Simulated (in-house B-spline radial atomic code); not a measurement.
## Functionals against NIST's ionisation energies along a row: Hf to Rn

Ionisation energies as differences of self-consistent total energies from an all-electron radial atomic-structure program (B-spline basis): all electrons, radial basis limit, scalar-relativistic (one-electron X2C), spin-polarised at highest spin, spherical densities; exact exchange is averaged over the determinants of each configuration. No spin-orbit coupling, Breit or QED terms. NIST's values run from ground level to ground level, so in open shells the differences also hold multiplet and fine-structure energies that spherical high-spin averages miss. For p electrons of heavy elements the spin-orbit part alone reaches an electronvolt or more. Columns give computed minus NIST, in eV; a star marks a semi-empirical value. Species are left out where the tabulated value is theory, is uncertain by more than 0.12 eV, or (13 ions, such as In⁴⁺, Te⁴⁺ and Bi⁴⁺) lies off its series for all methods alike, which flatters the means a little.

| species | shell | NIST (eV) | PBE0 | B3LYP | HSE06 | BHandHLYP | revTPSS | OLYP |
| --- | --- | --- | --- | --- | --- | --- | --- | --- |
| Hf | 5d | 6.83 | -0.04 | -0.06 | -0.05 | -0.32 | +0.04 | -0.07 |
| Ta | 6s | 7.55 | -0.40 | +0.04 | -0.37 | -0.27 | -0.35 | -0.32 |
| W | 6s | 7.86 | -0.57 | -0.05 | -0.54 | -0.37 | -0.50 | -0.41 |
| Re | 6s | 7.83 | -0.43 | +0.18 | -0.40 | -0.15 | -0.35 | -0.18 |
| Os | 6s | 8.44 | -0.33 | +0.13 | -0.26 | -0.31 | -0.30 | -0.35 |
| Ir | 6s | 8.97 | -0.26 | +0.12 | -0.18 | -0.37 | -0.18 | -0.30 |
| Pt | 6s | 8.96 | +0.21 | +0.40 | +0.24 | -0.11 | +0.36 | +0.20 |
| Au | 6s | 9.23 | 0.00 | +0.24 | +0.04 | -0.29 | +0.14 | +0.01 |
| Hg | 6s | 10.44 | -0.29 | -0.01 | -0.25 | -0.51 | -0.17 | -0.31 |
| Tl | 6p | 6.11 | -0.74 | -0.63 | -0.71 | -0.74 | -0.93 | -1.05 |
| Pb | 6p | 7.42 | -0.36 | -0.39 | -0.36 | -0.50 | -0.43 | -0.66 |
| Bi | 6p | 7.29 | +1.37 | +1.24 | +1.34 | +1.18 | +1.33 | +1.07 |
| Po | 6p | 8.42 | -0.19 | +0.08 | -0.12 | -0.08 | -0.27 | -0.51 |
| At | 6p | 9.32 | +0.68 | +0.78 | +0.70 | +0.61 | +0.67 | +0.40 |
| Rn | 6p | 10.75 | +0.95 | +0.95 | +0.93 | +0.87 | +0.97 | +0.73 |

Question: How do the methods rank, and which species is hardest?

Answer: Mean absolute (signed) differences: B3LYP 0.35 (+0.20) eV; HSE06 0.43 (0.00) eV; OLYP 0.44 (-0.12) eV; BHandHLYP 0.45 (-0.09) eV; PBE0 0.46 (-0.03) eV; revTPSS 0.47 (0.00) eV. For Bi, which loses a 6p electron, the nearest method is off by +1.07 eV, the largest such miss.

Time and hardware: 90 timed runs behind this took 0.3 to 5.9 s of wall time each (median 1.3 s), on one thread (processor not recorded).
